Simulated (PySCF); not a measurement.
Gas-phase equilibrium of 1 mol NF3, 3.1 mol H2O at 1200 K and 1.01 bar, among 26 species (NH, O2, F2, N2, O, NO, F, HO2, HOF, H2O, H, FO, H2O2, O3, HF, H2, N2H2, NH2OH, N, N2O, NH3, F2O, NO2, NF3, NH2, OH). Only gases are allowed; each row takes one source of thermochemistry for all species, and Cantera finds the minimum.

Method: PySCF energies plus ideal-gas RRHO corrections (1 bar). The comparison is the NASA 1993 polynomial table, which mixes measured and estimated data. † marks an energy on the PBE0/def2-TZVP geometry and frequencies. Open shells (unrestricted) among the columns below: O2 (multiplicity 3), NO2 (multiplicity 2); the rest are closed-shell singlets. The harmonic model lacks anharmonicity and excited electronic states, which grow with temperature; levels with a mode under 35 cm⁻¹ are left out.

Molecules larger than those listed are left out. Also missing: (HF)n, which can matter at low temperature or high pressure. Table species left out: FO2, HNO, HNO2, HNO3, H2F2, H3F3, H4F4, NF, NF2, NO3, N2H4.

With table thermochemistry: HF 0.51, H2O 0.27, O2 0.13, N2 0.085, NO2 6.7e-7.

How far does the composition move with the other sources (PBE/def2-TZVP†, PBE0/def2-QZVP†, PBE0/def2-SVP†, r2SCAN/def2-TZVP†, LDA/def2-TZVP†, ωB97M-V/def2-TZVP†)?


| thermochemistry | x HF | x H2O | x O2 | x N2 | x NO2 |
|---|---|---|---|---|---|
| table | 0.51 | 0.27 | 0.13 | 0.085 | 6.7e-7 |
| PBE/def2-TZVP† | 0.51 | 0.27 | 0.13 | 0.085 | 8.0e-5 |
| PBE0/def2-QZVP† | 0.51 | 0.27 | 0.13 | 0.085 | 3.9e-6 |
| PBE0/def2-SVP† | 0.51 | 0.27 | 0.13 | 0.085 | 9.2e-6 |
| r2SCAN/def2-TZVP† | 0.51 | 0.27 | 0.13 | 0.085 | 8.1e-6 |
| LDA/def2-TZVP† | 0.51 | 0.27 | 0.12 | 0.082 | 0.0072 |
| ωB97M-V/def2-TZVP† | 0.51 | 0.27 | 0.13 | 0.085 | 3.4e-7 |
The most sensitive of these is NO2: it spans a factor of 10^4.3 over these rows; at this temperature one factor of ten is RT ln 10 = 23 kJ/mol.
